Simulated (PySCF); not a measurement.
Mapped SMILES: `[O:1]=[C:2]1[CH2:3][CH2:4][C@@H:5]1[SiH3:6]`. Each H is labelled by its parent atom. Ha(C3), Ha(C4) are cis to Si6 on the ring; Hb(C3), Hb(C4) are trans to Si6 on the ring.

Geometry: PBE0-D3(BJ)/def2-SVP; GIAO absolute shieldings from PySCF 2.14.0 with density-fitted response routines, gas phase, non-relativistic, averaged over equivalent atoms.

At HF/pcSseg-1 (149 basis functions, 13 s wall time on 1 thread of an Arm Neoverse V1, shared host):
| atoms | σ (ppm) |
| --- | --- |
| O1 | -312.2 |
| C2 | -19.1 |
| C3 | 148.0 |
| C5 | 151.2 |
| C4 | 178.8 |
| Si6 | 451.5 |
| H(Si6) | 27.97 |
| Ha(C3) | 28.75 |
| Hb(C3) | 28.84 |
| H(C5) | 29.07 |
| Hb(C4) | 29.64 |
| Ha(C4) | 30.16 |

Q: Predict the values at BLYP/pcSseg-1 on the same geometry.

A: 
| atoms | σ at BLYP/pcSseg-1 | change |
| --- | --- | --- |
| O1 | -312.4 | -0.2 |
| C2 | -33.4 | -14.3 |
| C3 | 126.8 | -21.2 |
| C5 | 126.2 | -25.0 |
| C4 | 159.2 | -19.6 |
| Si6 | 391.7 | -59.8 |
| H(Si6) | 27.48 | -0.49 |
| Ha(C3) | 28.19 | -0.56 |
| Hb(C3) | 28.44 | -0.40 |
| H(C5) | 28.35 | -0.72 |
| Hb(C4) | 29.36 | -0.28 |
| Ha(C4) | 29.82 | -0.34 |

The largest change is at Si6 (silicon bonded to C, 3 H). Cost: 149 basis functions, 31 s wall time on 1 thread of an Arm Neoverse V1, shared host. The order of the carbon signals changes between the two levels.
